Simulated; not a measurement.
Cost and result up the ladder for GaH2Ph (C6H7Ga) (14 atoms). Charge 0, multiplicity 1. Geometry: PBE-D4/def2-SVP.

Cartesian coordinates in Å:
```
C 0.2993 0.3273 -0.6331
C 1.1036 -0.4441 0.2404
C 0.5619 -1.0399 1.3894
C -0.8009 -0.8743 1.6868
C -1.6187 -0.1134 0.8352
C -1.0715 0.4800 -0.3125
Ga 1.0629 1.1603 -2.2369
H 2.6024 0.9603 -2.5463
H 0.1234 2.0128 -3.1835
H 2.1748 -0.5824 0.0186
H 1.2027 -1.6364 2.0574
H -1.2282 -1.3411 2.5880
H -2.6869 0.0163 1.0689
H -1.7249 1.0745 -0.9724
```

The program on 4 threads of Intel Xeon on a shared host. Times are rough, and most runs start from the orbitals of an earlier one. PBE0-D4/def2-TZVP serves as the yardstick here, not as an exact answer. Differences are given only for rows in sets of like size (and for xTB, whose basis is part of the method), since another set adds its own error. Binding counts from free atoms at the same level (C triplet, Ga doublet, H doublet; other spins of the atoms weren't run), without zero-point energy or a counterpoise term.

B3LYP takes the VWN-RPA correlation. Correlated methods freeze 15 core orbitals; core or outer-core shells of Ga are correlated, in sets that lack core-valence functions. The rows differ in basis, and correlated rows in double-zeta sets carry the largest basis error. Another isomer (singlet) lies 1.08 eV lower at PBE0-D4/def2-TZVP; other spin states weren't run for this one.

Run but left out: HF/STO-3G (restricted singlet, unstable in another Hartree–Fock run and untested here).

Correlated methods converge slowly with the basis, most of all in double-zeta sets.

```json
{"level": "PBE-D4/def2-SVP", "functions": "151", "wall time": "1.4 s"}
{"level": "PBE0-D4/def2-SVP", "functions": "151", "wall time": "1.9 s"}
{"level": "PBE-D4/def2-TZVP (with forces)", "functions": "276", "wall time": "3.4 s"}
{"level": "B3LYP-D4/def2-TZVP", "functions": "276", "wall time": "3.9 s"}
{"level": "r2SCAN-D4/def2-TZVP", "functions": "276", "wall time": "4.6 s"}
{"level": "PBE0-D4/def2-TZVP", "functions": "276", "wall time": "5.5 s"}
{"level": "r2SCANh-D4/def2-TZVP", "functions": "276", "wall time": "6 s"}
{"level": "MP2/def2-TZVP", "functions": "276", "wall time": "6 s"}
{"level": "B97M-V/def2-TZVP", "functions": "276", "wall time": "9.5 s"}
{"level": "CCSD(T)/def2-SVP", "functions": "151", "wall time": "22 s"}
```

**Question.** Estimate what each level gives for the binding energy per atom (eV).

**Answer.** 
```json
{"level": "PBE-D4/def2-SVP", "binding energy per atom (eV)": "4.70", "difference from PBE0-D4/def2-TZVP (eV)": "–", "remarks": "–"}
{"level": "PBE0-D4/def2-SVP", "binding energy per atom (eV)": "4.62", "difference from PBE0-D4/def2-TZVP (eV)": "–", "remarks": "–"}
{"level": "PBE-D4/def2-TZVP (with forces)", "binding energy per atom (eV)": "4.64", "difference from PBE0-D4/def2-TZVP (eV)": "0.08", "remarks": "–"}
{"level": "B3LYP-D4/def2-TZVP", "binding energy per atom (eV)": "4.50", "difference from PBE0-D4/def2-TZVP (eV)": "-0.06", "remarks": "–"}
{"level": "r2SCAN-D4/def2-TZVP", "binding energy per atom (eV)": "4.53", "difference from PBE0-D4/def2-TZVP (eV)": "-0.03", "remarks": "–"}
{"level": "PBE0-D4/def2-TZVP", "binding energy per atom (eV)": "4.56", "difference from PBE0-D4/def2-TZVP (eV)": "0.00", "remarks": "–"}
{"level": "r2SCANh-D4/def2-TZVP", "binding energy per atom (eV)": "4.50", "difference from PBE0-D4/def2-TZVP (eV)": "-0.06", "remarks": "–"}
{"level": "MP2/def2-TZVP", "binding energy per atom (eV)": "4.47", "difference from PBE0-D4/def2-TZVP (eV)": "-0.09", "remarks": "restricted SCF unstable"}
{"level": "B97M-V/def2-TZVP", "binding energy per atom (eV)": "4.52", "difference from PBE0-D4/def2-TZVP (eV)": "-0.04", "remarks": "–"}
{"level": "CCSD(T)/def2-SVP", "binding energy per atom (eV)": "4.34", "difference from PBE0-D4/def2-TZVP (eV)": "–", "remarks": "restricted SCF unstable"}
```
